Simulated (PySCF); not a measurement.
B(Cl)(F)(OAc) (C2H3BClFO2), SMILES B(OC(=O)C)(F)Cl. Heavy atoms are numbered as in [B:1]([Cl:2])([F:3])[O:4][C:5]([CH3:6])=[O:7]. Hydrogens are named by the atom that carries them.

The structure is a stationary point at TPSSh-D3(BJ)/def2-SVP. The structure was generated by enumeration, and PubChem lists no compound with its InChIKey, so it may never have been made. One conformer was computed; it need not be the lowest.

Level of theory: PBE0/def2-TZVP in PySCF.

ESP charges are fitted to the potential on shells at 1.4 to 2.0 van der Waals radii. Atomic charges (e), one atom of each kind:

```csv
atom,meta-Löwdin,Mulliken,ESP fit,Löwdin,IAO
B1,0.54,0.44,0.46,-1.24,0.60
Cl2,-0.08,-0.12,-0.12,0.59,-0.08
F3,-0.28,-0.21,-0.21,___,-0.31
O4,-0.39,-0.25,-0.34,___,-0.41
C5,0.55,0.31,0.76,-0.43,0.56
C6 (CH3),-0.39,-0.36,-0.76,___,-0.48
O7,-0.40,-0.27,-0.46,___,-0.41
H on C6,0.15,0.15,0.23,0.14,0.18
```

Some entries are withheld; supply them. (Estimate from the structure and the level; the computed values follow.)


- F3, Löwdin: 0.34
- O4, Löwdin: 0.40
- C6 (CH3), Löwdin: -0.26
- O7, Löwdin: 0.16

Computed Mayer and Wiberg (Löwdin basis) orders of the bonds:
| bond | Mayer | Wiberg |
|---|---|---|
| B1–Cl2 | 1.28 | 2.16 |
| B1–F3 | 1.24 | 2.11 |
| B1–O4 | 1.22 | 1.79 |
| O4–C5 | 1.00 | 1.42 |
| C5–C6 | 1.02 | 1.27 |
| C5–O7 | 2.11 | 2.73 |
